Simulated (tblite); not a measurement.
Species: C2H4BrOSi (doublet state).
SMILES with atom numbers: `[SiH2:1][O:2]/[CH:3]=[CH:4]\[Br:5]` (hydrogens: H6, H7 on Si1; H8 on C3; H9 on C4)
Bond orders are those of one Lewis drawing.

Computed with GFN2-xTB (tblite), gas phase: L-BFGS steps from a force-field or distance-geometry start until the largest atomic force falls under 0.01 eV/Å.

The end geometry, which sets the zero of energy:
```
atom  x, y, z in Å
Si1     1.7825    0.3917    0.0866
O2      0.5968   -0.5597   -0.5524
C3     -0.7033   -0.7131   -0.3964
C4     -1.5171   -0.0788    0.4446
Br5    -0.9165    1.1917    1.7086
H6      2.9086   -0.2742   -0.5401
H7      1.5604    1.7967   -0.2119
H8     -1.1275   -1.4651   -1.0571
H9     -2.5703   -0.2833    0.4930
```

Problem. These geometries come from the run, each turned onto the end geometry. Order them by energy, lowest first.
A.
```
atom  x, y, z in Å
Si1     1.9051    0.2388    0.0407
O2      0.5934   -0.5483   -0.5289
C3     -0.6923   -0.7563   -0.3296
C4     -1.5591   -0.0467    0.3970
Br5    -1.1155    1.4934    1.3933
H6      2.7902   -0.0410   -1.0715
H7      1.7576    1.6183    0.4602
H8     -1.0696   -1.6355   -0.8460
H9     -2.5963   -0.3167    0.4596
```
B.
```
atom  x, y, z in Å
Si1     1.7923    0.3857    0.0627
O2      0.5913   -0.5423   -0.5791
C3     -0.7047   -0.7100   -0.3960
C4     -1.5194   -0.0817    0.4475
Br5    -0.9435    1.2126    1.6948
H6      2.9116   -0.2772   -0.5505
H7      1.5868    1.7967   -0.1676
H8     -1.1303   -1.4810   -1.0330
H9     -2.5703   -0.2969    0.4961
```
C.
```
atom  x, y, z in Å
Si1     1.8685    0.0928   -0.1215
O2      0.3001    0.3037   -0.7610
C3     -0.6925   -0.5067   -0.3168
C4     -1.6850   -0.1145    0.4735
Br5    -1.7349    1.6897    1.0579
H6      2.7668   -0.3208   -1.1836
H7      2.3089    1.2421    0.6559
H8     -0.6848   -1.5568   -0.6302
H9     -2.4335   -0.8236    0.8006
```
D.
```
atom  x, y, z in Å
Si1     1.9853    0.2620   -0.0202
O2      0.5982   -0.4892   -0.3824
C3     -0.6869   -0.7367   -0.2645
C4     -1.6233   -0.0673    0.4095
Br5    -1.3351    1.5109    1.3924
H6      2.6879   -0.0699   -1.2457
H7      2.0375    1.6232    0.4869
H8     -1.0151   -1.6102   -0.8251
H9     -2.6347   -0.4169    0.4240
```
E.
```
atom  x, y, z in Å
Si1     2.0708    0.0999   -0.1042
O2      0.4775    0.0183   -0.4449
C3     -0.6791   -0.5849   -0.2467
C4     -1.6977   -0.0898    0.4526
Br5    -1.6689    1.6174    1.2321
H6      2.7178   -0.2010   -1.3667
H7      2.1818    1.3634    0.5885
H8     -0.7818   -1.5699   -0.6994
H9     -2.6067   -0.6476    0.5636
```

Solution. B (0.005 eV), A (0.036 eV), D (0.107 eV), E (0.202 eV), C (0.436 eV).

In the order of the answer:

```tsv
step	E above end (eV)	largest force (eV/Å)	rms force component (eV/Å)	rms distance from end (Å)	rms bond change (Å)	bond most changed (Å)
75	0.005	0.26	0.077	0.028	0.006	Si1–H6 -0.012
48	0.036	0.05	0.019	0.371	0.006	Si1–O2 -0.017
38	0.107	0.23	0.084	0.467	0.011	Si1–O2 -0.031
16	0.202	0.26	0.105	0.662	0.008	Si1–O2 -0.018
1	0.436	1.26	0.319	0.766	0.025	Si1–O2 +0.058
```

The cost below is that of the whole relaxation. Hardware: an Arm Neoverse N1 with one thread, on a shared host. Cost: 0.68 s.
